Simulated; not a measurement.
Values are calculated unless marked as measured or tabulated.
All-electron atom: the einsteinium ion Es3+ in [Hg] 5f10 6p5 7s1 (not the ground configuration). Level of theory: scalar-relativistic Kohn-Sham, r2SCAN, spin-polarised, spherical densities, finite nucleus; open shells are filled with parallel spins first (spin-orbit coupling, left out, can overturn this in heavy ions); meta-GGA in the generalised Kohn-Sham scheme; Fermi nuclear charge, rms radius 5.85 fm (estimated from 0.836 A^(1/3) + 0.57 fm) (a radial shooting solver on a logarithmic mesh with Libxc functionals).

X-ray form factor f0, the Fourier transform of the density (f0(0) = 96):

sin(theta)/lambda (1/angstrom),f0 (electrons)
0.05,95.026
0.1,92.344
0.15,88.514
0.2,84.098
0.25,79.506
0.3,74.989
0.4,66.718
0.5,59.778
0.6,54.063
0.8,45.245
1,38.713
1.25,32.477
1.5,27.450
2,19.884

Cost: the run behind this needed 0.3 s (wall time) on one thread (processor not recorded).
